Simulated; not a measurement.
System: C$_{2}$H$_{11}$N$_{3}$Si (charge 0, singlet). SMILES: N[Si](N)(N)CC

Atoms: C1, C2, Si3, N4, N5, N6, H7, H8, H9, H10, H11, H12, H13, H14, H15, H16, H17. Bonds: C1-C2, C1-H7, C1-H8, C1-H9, C2-Si3, C2-H10, C2-H11, Si3-N4, Si3-N5, Si3-N6, N4-H12, N4-H13, N5-H14, N5-H15, N6-H16, N6-H17.

Optimised bond lengths (Å) and angles (degrees) at several levels: HF/def2-TZVP with the program; SVWN5/def2-TZVP with the program; PBE/def2-TZVP with the program; r2SCAN/def2-TZVP with the program; PBE0/def2-TZVP with the program.

```tsv
coordinate	HF/def2-TZVP	SVWN5/def2-TZVP	PBE/def2-TZVP	r2SCAN/def2-TZVP	PBE0/def2-TZVP
C1-C2	1.533	1.515	1.536	1.532	1.527
C1-H7	1.085	1.103	1.101	1.094	1.094
C1-H9	1.084	1.103	1.100	1.093	1.093
C2-Si3	1.883	1.863	1.890	1.876	1.877
C2-H10	1.091	1.107	1.105	1.099	1.098
C2-H11	1.088	1.105	1.103	1.096	1.096
Si3-N4	1.716	1.716	1.739	1.726	1.724
Si3-N6	1.709	1.708	1.731	1.717	1.716
C2-C1-H7	111.5	112.7	111.9	112.0	111.9
C2-C1-H8	111.1	110.8	111.1	110.9	111.1
C2-C1-H9	111.5	111.2	111.5	111.3	111.5
H7-C1-H8	107.4	107.4	107.4	107.5	107.4
H7-C1-H9	107.7	107.8	107.8	107.9	107.8
```
